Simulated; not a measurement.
Values are calculated unless marked as measured or tabulated.
Q: Neutral protactinium: order these configurations by energy. Level of theory: scalar-relativistic Kohn-Sham, LDA (Slater exchange, Perdew-Wang correlation), spin-polarised, spherical densities, finite nucleus; Fermi nuclear charge, rms radius of each element as measured or else 0.836 A^(1/3) + 0.57 fm (a radial shooting solver on a logarithmic mesh with Libxc functionals). Open shells are filled with parallel spins first. [Rn] 5f1 6d1 7s2 7p1; [Rn] 5f1 6d2 7s2; [Rn] 5f2 6d1 7s2; [Rn] 5f2 7s2 7p1; [Rn] 5f3 7s2.

A: From the lowest, in eV above it: [Rn] 5f2 6d1 7s2 0.000; [Rn] 5f3 7s2 0.615; [Rn] 5f1 6d2 7s2 1.092; [Rn] 5f2 7s2 7p1 1.801; [Rn] 5f1 6d1 7s2 7p1 3.655.

Timing: 5 timed runs behind this took 0.4 to 5.5 s of wall time each (median 0.42 s), on one thread (processor not recorded).
